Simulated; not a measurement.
Species: the plutonium ion Pu2+. Configuration: [Rn] 5f6. All-electron calculation, scalar-relativistic Kohn-Sham, PBE, spin-polarised, spherical densities, finite nucleus; open shells are filled with parallel spins first (spin-orbit coupling, left out, can overturn this in heavy ions); Fermi nuclear charge, rms radius 5.8948 fm. Program: a radial shooting solver on a logarithmic mesh with Libxc functionals.

Unscreened Slater integrals over Kohn-Sham orbitals (hartree). They are taken over the spin-up orbitals.

| integral | value |
|---|---|
| F0(5f,5f) | 0.67208 |
| F2(5f,5f) | 0.32731 |
| F4(5f,5f) | 0.21113 |
| F6(5f,5f) | 0.15404 |
| F0(5f,6p) | 0.56509 |
| F2(5f,6p) | 0.25809 |
| G2(5f,6p) | 0.18426 |
| G4(5f,6p) | 0.13337 |
| F0(5f,6s) | 0.64694 |
| G3(5f,6s) | 0.21275 |
| F0(5f,5d) | 0.80871 |
| F2(5f,5d) | 0.37066 |
| F4(5f,5d) | 0.23528 |
| G1(5f,5d) | 0.43161 |
| G3(5f,5d) | 0.26552 |
| G5(5f,5d) | 0.18903 |
| F0(6p,6p) | 0.51374 |
| F2(6p,6p) | 0.28086 |
| F0(6p,6s) | 0.56249 |
| G1(6p,6s) | 0.34845 |
| F0(6p,5d) | 0.62854 |
| F2(6p,5d) | 0.20654 |
| G1(6p,5d) | 0.060373 |
| G3(6p,5d) | 0.057526 |
| F0(6s,6s) | 0.63575 |
| F0(6s,5d) | 0.74932 |
| G2(6s,5d) | 0.12954 |
| F0(5d,5d) | 1.0633 |
| F2(5d,5d) | 0.56340 |
| F4(5d,5d) | 0.38382 |

Derived for the open shells (J is the average intra-shell exchange parameter used in DFT+U). 5f: F4/F2 = 0.645, F6/F2 = 0.471, J = (286 F2 + 195 F4 + 250 F6)/6435 = 0.02693 hartree.

Run time: the run behind this took 0.36 s on one thread (processor not recorded).
